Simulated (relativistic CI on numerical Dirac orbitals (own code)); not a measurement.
# What each ingredient does to the levels of Rg11+

Base calculation: Dirac-Coulomb-Breit CI, KLI orbitals optimised for each configuration, model QED (radiative potential, 1s self-energy scaled to tabulated hydrogen-like ionisation energies up to Z = 110 and extrapolated), unscaled Slater integrals.

Configuration list (outside the closed core [Xe] 4f14 5d10): 5f14 6s2 6p6, 5f14 6s2 6p5 6d, 5f14 6s2 6p5 6f, 5f13 6s2 6p6 6d, 5f14 6s 6p6 6d, 5f14 6s2 6p5 7s, 5f13 6s2 6p6 5g, 5f13 6s2 6p6 7s, 5f14 6s2 6p5 6g, 5f14 6s2 6p5 7p, 5f14 6s 6p6 6f. Double excitations out of closed p, d and f shells are left out; levels of such configurations are missing from the list, as are those of other unlisted configurations, and high levels can miss mixing partners.

The lowest level and the first level of each name with at least 55 % of one term (blank where a level has no safe partner in the second run):

| Level | Base (cm⁻¹) | Shift (cm⁻¹) |
| --- | --- | --- |
| 5f14 6s2 6p6 1S_0 | 0 | 0 |
| 5f14 6s2 6p5 6d 3P°_0 | 378398 | +718 |
| 5f14 6s2 6p5 6d 3P°_1 | 390694 | +743 |
| 5f14 6s2 6p5 6d 3F°_3 | 401328 | +773 |
| 5f14 6s2 6p5 6d 3D°_2 | 404906 | +511 |
| 5f14 6s2 6p5 6d 3F°_4 | 429892 | +1182 |
| 5f14 6s2 6p5 6d 3D°_3 | 452178 | +217 |
| 5f14 6s2 6p5 7s 3P°_2 | 573498 | +3737 |
| 5f14 6s2 6p5 7s 1P°_1 | 586650 | -5 |
| 5f13 6s2 6p6 6d 3P°_1 | 625265 | -439 |
| 5f13 6s2 6p6 6d 3H°_6 | 625508 | +52 |
| 5f13 6s2 6p6 6d 3H°_4 | 632265 | -37 |
| 5f13 6s2 6p6 6d 3G°_5 | 639199 | -11 |
| 5f13 6s2 6p6 6d 3G°_3 | 647485 | +35 |
| 5f13 6s2 6p6 6d 1P°_1 | 659737 | -2343 |
| 5f13 6s2 6p6 6d 3P°_0 | 661972 | -180 |
| 5f13 6s2 6p6 7s 3F°_4 | 777264 | -183 |
| 5f14 6s2 6p5 6d 3F°_2 | 778320 | +126 |
| 5f14 6s2 6p5 7p 3D_3 | 809171 | +342 |
| 5f14 6s2 6p5 7p 1P_1 | 809738 | +52 |
| 5f14 6s2 6p5 7p 3P_2 | 817455 | +146 |
| 5f13 6s2 6p6 7s 3F°_2 | 824341 | -466 |

At this charge transitions that keep the count of f electrons are usually good to a few per cent. Levels and lines within the n = 5 or 6 shells can be off by up to 10 % or somewhat more, and those that change n by about 2 %, since core polarisation is missing. Levels that differ in their count of f electrons can be misplaced by several ten thousand cm⁻¹, since the correlation energy of f electrons is missing or only estimated; rates across such gaps can be off by orders of magnitude.

(1) One thing was changed in a second run, which moved the levels as shown. Which?
A. QED terms removed
B. Breit term removed
C. configuration mixing switched off

Results:

(1) C. Configuration mixing switched off. Without mixing, levels that were pushed by configurations of the same parity and J return to their single-configuration places.

LS names give the leading component of a level, which can be under half, so a name can repeat, a term be missing and a line seem to break the LS rules.

Cost: two timed runs behind this needed 1.7 s of wall time each, on one thread of Arm Neoverse V1. The hosts were shared with other jobs, which can slow a run.
